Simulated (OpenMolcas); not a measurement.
Pa4+: ligand-field states by method

Pa4+ with 7 ligands (fluoride) in pentagonal bipyramidal coordination (D5h) at 2.42 Å, the axial distance 2.347 Å. A charge of +0.429 e stands 3.2 Å behind each ligand. Ligand basis ANO-RCC-VDZP.
```
Pa    0.0000    0.0000    0.0000
F     2.4200    0.0000    0.0000
F     0.7478    2.3016    0.0000
F    -1.9578    1.4224    0.0000
F    -1.9578   -1.4224    0.0000
F     0.7478   -2.3016    0.0000
F     0.0000    0.0000    2.3474
F     0.0000    0.0000   -2.3474
```

```yaml
Program: OpenMolcas
Basis: ANO-RCC-VDZP [8s7p5d3f1g]
Scalar_Hamiltonian: DKH2, point nucleus
Active_space: 1 electron in 7 orbitals (5f)
State_averaging: 2S+1 = 2 odd, 7 roots
Spin-orbit_coupling: RASSI with atomic mean-field integrals over the reference wave functions
```

I. CASSCF
II. SS-CASPT2, IPEA 0.25 Eh, imaginary shift 0.1 Eh (closed shells correlated: 6s 6p and the ligand valence shells)

Spin-free states in cm-1, each column counted from its own energy of the first state listed:

```json
{"State": "2S+1 = 2", "Degeneracy": "2", "I": "0", "II": "0"}
{"State": "2S+1 = 2", "Degeneracy": "2", "I": "1693", "II": "1680"}
{"State": "2S+1 = 2", "Degeneracy": "2", "I": "2702", "II": "2750"}
{"State": "2S+1 = 2", "Degeneracy": "1", "I": "3510", "II": "3740"}
```

From I to II, I's first state of the same spin (2S+1 = 2) moves from 1693 to 1680 cm-1, by about -12 cm-1.

With spin-orbit coupling the lowest J multiplet is 1934 (I), 1994 (II) cm-1 wide, a factor of 1.03 from I to II.

χT at 300 K: I 0.30, II 0.29 cm3 K/mol.

Over all roots computed the reference weight is 0.68 in II; a low but even weight reflects the number of correlated electrons. Splittings of an f shell from a small cluster at a set distance can be off by tens of per cent, mostly too small (holds for II). The distance lies 6 % over the 2.28 Å that this model takes as the normal distance (a Shannon-type radius plus a fixed donor radius); by an R⁻⁵ law this alone changes a d-shell field by about -26 %. No measured value stands beside these numbers; the geometry was imposed, not optimised, and the real ion may take another.

A state without a sure symmetry label is named by its multiplicity alone.

Run times: of two timed runs behind this (inputs of 8 atoms), the shorter took 79 s of wall time and the longer 2.8 min, on one thread of Arm Neoverse V1. Launch command: `OMP_NUM_THREADS=1 MOLCAS_MEM=2457 MOLCAS_PROJECT=a pymolcas a.inp > a.log`. The hosts were shared with other jobs, which can slow a run.
